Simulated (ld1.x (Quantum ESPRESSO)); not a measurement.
How hard is this Hg TM semilocal potential?

```json
{
  "Element": "mercury",
  "Generator": "ld1.x (Quantum ESPRESSO) 7.5",
  "Type": "norm-conserving Troullier–Martins (semilocal form)",
  "Functional": "Wu–Cohen",
  "Relativity": "scalar-relativistic",
  "Frozen core": "[Kr] 4d10 4f14 5s2",
  "Valence charge": "18",
  "Reference configuration": "5p6 5d10 6s1 6p1",
  "Partial waves": "5p (bound): rc 1.55 bohr; 5d (bound): rc 1.50 bohr; 6s (bound): rc 1.80 bohr",
  "Local potential": "the s channel",
  "Core correction": "none"
}
```

Occupied shells without a wave of their own: 6p. They enter only through the test configuration that unscreens the potential.

The pseudo-atom Hamiltonian at the reference potential is diagonalised in spherical Bessel functions j_l(qr) that vanish at 20 bohr, with q² up to the cutoff. All-electron valence levels (Ry): 5p -5.0560, 6p -0.1483, 5d -0.8832, 6s -0.6208.

**Question.** How do the lowest levels (Ry) of each channel move with the cutoff, and are there ghosts?

**Answer.**

```csv
cutoff (Ry),p #1,p #2,p #3,d #1,d #2,s #1,s #2,Σ f·Δε (mRy)
8,-3.2980,-0.0643,0.0433,-0.0559,0.0549,-0.5965,-0.0275,18945.0
15,-4.7328,-0.1258,0.0264,-0.4216,0.0454,-0.6041,-0.0280,6610.4
21,-4.9867,-0.1494,0.0226,-0.7013,0.0438,-0.6165,-0.0289,2253.9
35,-5.0465,-0.1630,0.0206,-0.8691,0.0431,-0.6185,-0.0290,201.0
45,-5.0510,-0.1631,0.0206,-0.8821,0.0431,-0.6201,-0.0291,42.5
60,-5.0554,-0.1633,0.0206,-0.8829,0.0431,-0.6204,-0.0291,7.7
80,-5.0559,-0.1634,0.0205,-0.8832,0.0430,-0.6207,-0.0291,2.0
110,-5.0561,-0.1634,0.0205,-0.8832,0.0430,-0.6208,-0.0291,0.1
400,-5.0561,-0.1634,0.0205,-0.8832,0.0430,-0.6208,-0.0291,0.0
```

Result: no extra level below or beside the all-electron valence levels (p, d, s tested); the semilocal form is local in each channel, so this says nothing of the separable form that plane-wave codes build from it; 10 mRy is reached at 60 Ry and 1 mRy at 90 Ry.

Its largest configuration-test error is -835 meV.

The calculation behind this took 3.4 s of wall time on one thread (processor not recorded).
